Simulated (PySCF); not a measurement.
Al(Cl)2(OH)(NH3) (AlCl₂H₄NO), SMILES N.[Cl][Al]([OH])[Cl] (of its parts, which are bonded in the computed structure), neutral, multiplicity 1. The structure is a stationary point at r2SCAN-D4/def2-SVP. The structure was generated by enumeration; whether it is a known compound was not checked. The values are those of a single conformer.

All values below come from r2SCAN-D4/def2-SVP (PySCF 2.14.0).

Harmonic wavenumbers (cm⁻¹): 123, 129, 135, 167, 193, 235, 259, 415, 503, 532, 605, 658, 682, 859, 1209, 1615, 1618, 3448, 3578, 3588, 3948. Rotational constants (GHz): 2.456, 1.674, 1.389; symmetry number 1.

Q: Work out the zero-point energy and the ideal-gas rigid-rotor harmonic-oscillator thermochemistry at 298.15 K and 1 atm.

A: ZPE = ½ Σ hcν = ½ × 24497 cm⁻¹ = 146.53 kJ/mol. H − E(el) = 170.68 kJ/mol. Entropy in J/(mol K): translation 169.64, rotation 118.92, vibration 86.02, total 374.58. G − E(el) = 59.00 kJ/mol. Cp = 119.26 J/(mol K). Modes under 150 cm⁻¹ make the vibrational entropy uncertain.
